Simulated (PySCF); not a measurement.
Fill in the blanks.

Compound: C5H7F3O.
Structure used (GFN2-xTB), in Å, numbered top down from 1:
```
atom  x, y, z in Å
C1     2.725    0.131    0.637
C2     1.825   -0.811    0.407
O3     0.577   -0.680   -0.105
C4     0.131    0.618   -0.419
C5    -1.311    0.512   -0.913
C6    -2.282    0.272    0.229
F7    -2.251    1.269    1.131
F8    -3.549    0.209   -0.216
F9    -2.058   -0.858    0.900
H10    2.561    1.174    0.437
H11    3.681   -0.134    1.047
H12    2.015   -1.854    0.616
H13    0.186    1.269    0.465
H14    0.756    1.052   -1.212
H15   -1.399   -0.326   -1.607
H16   -1.615    1.434   -1.409
```

| property | level | value |
| --- | --- | --- |
| point group of the GFN2-xTB geometry | GFN2-xTB | ? |
| rotational constants A, B, C of the GFN2-xTB geometry | GFN2-xTB | 3.817, 0.806, 0.791 GHz |
| dipole moment | PBE0/def2-SVPD | 2.64 D |
| HOMO energy | PBE0/def2-SVPD | ? |
| LUMO energy | PBE0/def2-SVPD | 0.56 eV |
| lowest singlet excitation | TDDFT PBE0/def2-SVPD | 6.55 eV (189 nm, f = 0.042) |
| strongest line among the 6 lowest singlet transitions | TDDFT PBE0/def2-SVPD | S3 at 7.24 eV (171 nm, f = 0.319) |
| lowest triplet excitation (Tamm–Dancoff) | TDA PBE0/def2-SVPD | ? |
| static isotropic polarisability | PBE0/def2-SVPD | 68.4 au |
| electronic spatial extent ⟨r²⟩ about the centre of nuclear charge | PBE0/def2-SVPD | 1448 bohr² |
| 13C chemical shifts (computed TMS as zero) by class | GIAO PBE0/pcSseg-1 | ? |
| 1H chemical shifts (computed TMS as zero) by class | GIAO PBE0/pcSseg-1 | ? |
| isotropic shieldings of nuclei other than C and H, by class | GIAO PBE0/pcSseg-1 | 198 (O3), 254 (F7/F8/F9) ppm |

The electronic properties come from PySCF, for the isolated species, density fitting. NMR classes are plain means over equivalent atoms (diastereotopic ones count apart unless rotation or inversion swaps them), as if these changed places fast; in this geometry the members of some classes differ.

Give the HOMO energy.

-7.08 eV.

Give the point group of the GFN2-xTB geometry.

C1.

Give the lowest triplet excitation (Tamm–Dancoff).

4.52 eV.

What are the 1H chemical shifts (computed TMS as zero) by class?

6.78 (H12), 4.23 (H11), 4.09 (H10), 3.93 (H13/H14), 2.42 (H15/H16) ppm.

What are the 13C chemical shifts (computed TMS as zero) by class?

159.9 (C2), 135.4 (C6), 87.8 (C1), 62.6 (C4), 39.0 (C5) ppm.

The rotational constants make it an asymmetric top with κ = (2B − A − C)/(A − C) = -0.99, nearer the prolate limit (−1). The polarisability is 10.14 Å³ as a volume (1 au = 0.148185 Å³), or 0.95 au for each of the 72 electrons. No computed singlet falls in the visible range (750 to 380 nm, 1.65 to 3.26 eV); S1 lies 3.29 eV above its blue end. With B = h/(8π²I), that is 505.379 GHz u Å² over I, the principal moments of inertia are 132.4, 627.4 and 638.5 u Å² (most abundant isotopes); the inertial defect Ic − Ia − Ib is -121.3 u Å² (zero for a rigid planar frame, negative otherwise). The dipole matches unit charges of opposite sign 0.55 Å apart (1 e·Å = 4.8032 D).

One conformer stands for the species.

Wall time of the runs with 16 atoms in the input: PBE0/pcSseg-1 NMR shielding, 22 s; TDDFT PBE0/def2-SVPD, 41 s. They ran on one thread of Arm Neoverse V2. This isn't a like-for-like benchmark. The hosts were shared, so the times are rough.
